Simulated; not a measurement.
`NC(F)[SiH3]` + `CN[SiH2]Cl` → `CN([SiH3])[SiH2]Cl` + `NCF`  (ligand exchange at the Si–C bond)

Computed with an electronic-structure code on PBE0-D4/def2-TZVP structures; ΔE is electronic, products minus reactants. CCSD(T)/CBS is the MP2 limit (def2-TZVPP, def2-QZVPP) plus CCSD(T) − MP2 in def2-TZVPP, frozen cores. One conformer a species, not always the lowest.

`NC(F)[SiH3]`:

```xyz
10

N    -0.244    0.961    1.111
C     0.485    0.495    0.005
F     0.418    1.373   -1.113
Si   -0.138   -1.211   -0.569
H    -1.239    1.020    0.943
H     0.097    1.837    1.484
H     1.546    0.457    0.270
H    -1.619   -1.140   -0.695
H     0.227   -2.235    0.443
H     0.466   -1.558   -1.879
```

`CN[SiH2]Cl`:

```xyz
10

C    -1.064    0.843   -0.387
N     0.224    0.600    0.231
Si    0.873   -0.948    0.485
Cl    1.424   -1.955   -1.244
H    -1.009    0.929   -1.479
H    -1.519    1.755    0.008
H    -1.740    0.016   -0.155
H     0.870    1.367    0.134
H     2.101   -0.805    1.296
H    -0.160   -1.802    1.112
```

`CN([SiH3])[SiH2]Cl`:

Cartesian coordinates in Å:
```
C -0.175 1.369 0.624
N 0.132 0.082 -0.003
Si -0.185 -0.039 -1.703
Si 0.495 -1.242 1.012
Cl -1.167 -1.968 2.004
H 0.193 2.194 0.007
H 0.313 1.449 1.599
H -1.250 1.507 0.773
H 0.610 0.992 -2.424
H 0.199 -1.400 -2.150
H -1.621 0.206 -2.011
H 1.032 -2.348 0.193
H 1.423 -0.802 2.079
```

`NCF`:

Cartesian coordinates in Å:
```
N -0.789 -0.412 -0.072
C 0.401 0.318 -0.200
F 1.226 0.258 0.937
H -0.630 -1.402 0.052
H -1.383 -0.067 0.669
H 0.997 -0.072 -1.027
H 0.180 1.376 -0.358
```

```json
{"species": "`NC(F)[SiH3]`", "CCSD(T)/CBS(def2) energy (Eh)": "-485.21820"}
{"species": "`CN[SiH2]Cl`", "CCSD(T)/CBS(def2) energy (Eh)": "-845.29269"}
{"species": "`CN([SiH3])[SiH2]Cl`", "CCSD(T)/CBS(def2) energy (Eh)": "-1135.59245"}
{"species": "`NCF`", "CCSD(T)/CBS(def2) energy (Eh)": "-194.94856"}
```

(1) Work out ΔE.

Largest T1 diagnostic among the species: 0.012.

## Answers

(1) ΔE = (-1135.59245) + (-194.94856) − (-485.21820) − (-845.29269) = -0.03012 Eh = -79.1 kJ/mol.

From BLYP to BHLYP (50 % exact exchange), in def2-TZVPP and without D4, ΔE moves by −13.7 kJ/mol. Leaving LDA and LC-ωPBE aside and taking each functional with its dispersion term where it has one, the values, not all of them listed here, spread over 17.2 kJ/mol, from BHLYP-D4 to PBE-D4. The D4 term adds −7.1 kJ/mol with B3LYP and −4.1 kJ/mol with PBE0; it sums over pairs of atoms, weighted by their polarisabilities, and B3LYP, whose exchange is more repulsive, gets the larger term.

B3LYP here is the variant with VWN-RPA as its local correlation; programs differ in this.

Wall-clock times of runs on species here (7 to 13 atoms): PBE-D4/def2-TZVPP single point (4 runs), 1.1 to 3.3 s each on 2 to 4 threads; LC-wPBE/def2-TZVPP single point (2 runs), 1.1 to 3.3 s each on 2 threads; BHLYP-D4/def2-TZVPP single point (4 runs), 1.1 to 3.9 s each on 2 to 4 threads; MP2/def2-QZVPP single point (4 runs), 6 to 29 s each on 2 to 4 threads; CCSD(T)/def2-TZVPP single point (4 runs), 13 s to 2.1 min each on 2 to 4 threads; PBE0-D4/def2-TZVP vibrational analysis (4 runs), 32 s to 2.5 min each on 2 to 4 threads. They ran on various AMD EPYC and Arm Neoverse processors (where recorded). Some hosts were shared, and the program was a development build.
